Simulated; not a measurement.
`CC(C)(C)[NH][Sn]([Cl])([Cl])[Cl]` + HCl → tin tetrachloride + tert-butylamine  (ligand exchange at the Sn–N bond)

Gas-phase electronic energies from the program, PBE0-D4/def2-TZVP geometries. CBS: MP2 limit from def2 TZ/QZ plus the TZ coupled-cluster correction, frozen cores. This one scheme is used for every species. Functionals use def2-TZVPP. B3LYP here is the variant with VWN-RPA as its local correlation; programs differ in this. HSE06 is defined as in plane-wave codes. def2 core potentials past Kr. For Sn outer-core shells are correlated without core-valence functions, which leaves a few kJ/mol of doubt a bond. Each species was taken in one conformer, which may not be the lowest.

```tsv
level	ΔE (kcal/mol)	difference from CCSD(T)/CBS
LDA (SPW92)	-13.8	-0.3
B3LYP-D4	-15.4	-1.9
r2SCAN0-D4	-16.4	-2.9
HSE06-D4	-16.0	-2.5
CAM-B3LYP-D4	-15.4	-1.9
revPBE	-19.8	-6.3
r2SCAN	-17.0	-3.5
LC-ωPBE	-17.1	-3.6
CCSD(T)/def2-SVP	-13.3	0.2
MP2/def2-TZVPP	-12.0	1.5
SCS-MP2/def2-TZVPP	-13.4	0.1
CCSD/def2-TZVPP	-13.9	-0.4
HF/def2-QZVPP	-22.6	-9.1
MP2/def2-QZVPP	-12.6	0.9
HF/CBS(def2)	-22.7	-9.2
MP2/CBS(def2)	-12.9	0.6
CCSD(T)/CBS	-13.5	0
```

Largest T1 diagnostic among the species: 0.011.

In def2-TZVPP, CCSD(T) changes the Hartree–Fock value by +9.7 kcal/mol (the triples alone add +1.3 kcal/mol) and MP2 changes it by +10.3 kcal/mol. From r2SCAN to r2SCAN0 (25 % exact exchange), in def2-TZVPP and without D4, ΔE moves by −0.8 kcal/mol.

CCSD(T)/CBS has its own doubt, a few kJ/mol and more with outer-core shells, so smaller differences from it don't rank the levels.

Wall-clock times of runs on species here (2 to 19 atoms): PBE0-D4/def2-TZVPP single point (4 runs), 0.2 to 6.5 s each on 2 to 6 threads, plus one NVIDIA H100 GPU for one of the runs; PBE0-D4/def2-TZVP vibrational analysis (2 runs), 1.5 s to 5.1 min each on 2 to 4 threads. The processor was Arm Neoverse V2 (where recorded). Some hosts and some GPUs were shared with other jobs. The program was a development build.
